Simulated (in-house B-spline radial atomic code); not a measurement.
A run on neutral neon that did not converge. Method: non-relativistic PBE, spin-polarised, spherical fractional occupations, point nucleus; computed with an all-electron radial atomic-structure program (B-spline basis).

Command:
```bash
python run_scf.py task.json out
```
Settings:
```
Z                10
configuration    [He] 2s1 2p6 3d1
hamiltonian      nr
method           pbe,pbe
spin_polarised   True
```

First and last ten iterations of the last attempt (damped for 15 steps, keeping 80 % of the old Fock matrix, then DIIS):
```
 iter        energy (Eh)    residual
    1        -126.641697    1.75e-01
    2        -126.858345    1.19e-01
    3        -127.086935    7.66e-02
    4        -127.191707    4.82e-02
    5        -127.236776    2.98e-02
    6        -127.255236    1.85e-02
    7        -127.262536    1.14e-02
    8        -127.265356    6.97e-03
    9        -127.266429    4.30e-03
   10        -127.266835    2.65e-03
  111        -127.267083    1.17e-07
  112        -127.267083    1.15e-07
  113        -127.267083    1.15e-07
  114        -127.267083    3.30e-07
  115        -127.267083    2.49e-07
  116        -127.267083    2.45e-07
  117        -127.267083    2.36e-07
  118        -127.267083    2.35e-07
  119        -127.267083    2.32e-07
  120        -127.267083    2.28e-07
 not converged after 120 iterations
```

The smallest residual met was 1.1e-07; the threshold is about 1e-07. Over the last five steps the energy moves by less than 1e-08 hartree, but the orbitals didn't meet the threshold. Cost of the run: 2.3 s on 1 thread of Arm Neoverse N1, on a shared host.
